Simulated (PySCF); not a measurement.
The complex [V(NCH)6]2+ (charge +2) contains V(II), shell d3. The structure is a model geometry with rigid ligands and bond lengths from ionic radii, not a minimum; coordination octahedral, point group Oh, metal–donor distances 2.21 Å.

```
19

V     0.0000    0.0000    0.0000
N     0.0000    0.0000    2.2100
C     0.0000    0.0000    3.3600
H     0.0000    0.0000    4.4400
N     0.0000    0.0000   -2.2100
C     0.0000    0.0000   -3.3600
H     0.0000    0.0000   -4.4400
N     2.2100    0.0000    0.0000
C     3.3600    0.0000    0.0000
H     4.4400    0.0000    0.0000
N    -2.2100    0.0000    0.0000
C    -3.3600    0.0000    0.0000
H    -4.4400    0.0000    0.0000
N     0.0000    2.2100    0.0000
C     0.0000    3.3600    0.0000
H     0.0000    4.4400    0.0000
N     0.0000   -2.2100    0.0000
C     0.0000   -3.3600    0.0000
H     0.0000   -4.4400    0.0000
```

Method (PySCF 2.14, density fitting): CASSCF(3,5) with orbitals averaged over all microstates of the shell, strongly contracted NEVPT2 on the averaged canonical orbitals; basis x2c-TZVPall on the metal, x2c-SVPall elsewhere; spin-free X2C; gas phase; spin-orbit coupling by state interaction with the mean-field operator over all roots.

Question: What is the ground state?

Answer: 4A2g (S = 3/2, orbital degeneracy 1), with 3.0 electrons in the lower (t2g-type) set and 0.0 in the upper (eg-type) set, by NEVPT2.

Question: List the excited states of the same spin.

Answer: By NEVPT2: 4T2g at 14452 cm⁻¹ (692 nm); 4T1g at 21701 cm⁻¹ (461 nm); 4T1g at 32152 cm⁻¹ (311 nm). All are electric-dipole forbidden at this geometry.

Question: Which is the lowest state of another spin?

Answer: 2Eg at 13737 cm⁻¹ by NEVPT2; CASSCF alone puts it at 15282 cm⁻¹ above the same ground state.

Question: Give the fitted ligand-field and repulsion parameters.

Answer: At CASSCF level (the NEVPT2 levels don't fit a ligand-field model well): orbital energies 0, 0, 0, 12960, 12960 cm⁻¹; 10Dq = 12960 cm⁻¹; B = 886 cm⁻¹; C = 3359 cm⁻¹; B over its free-ion value at the same level 0.917; rms of the fit 475 cm⁻¹; ζ = 167 cm⁻¹ (free ion 174).

Question: What magnetic behaviour follows?

Answer: The ground multiplet follows a spin Hamiltonian with S = 3/2, g = 1.974, 1.974, 1.974, D = 0 (spin-orbit part alone); the lowest levels hold 100 % of the spin-free ground state. μeff is 3.86 μB at 300 K and 3.83 μB at 10 K; the spin-only value is 3.88 μB.

NEVPT2 lifts 4T2g from 11633 to 14452 cm⁻¹; on the d shell alone it tends to overshoot states that fill the eg-type orbitals.

The job took 64 s on one thread of Arm Neoverse N1 (shared host), with 246 basis functions and a peak of 0.71 GiB, launched as `OMP_NUM_THREADS=1 python lf_run.py task.json out`.
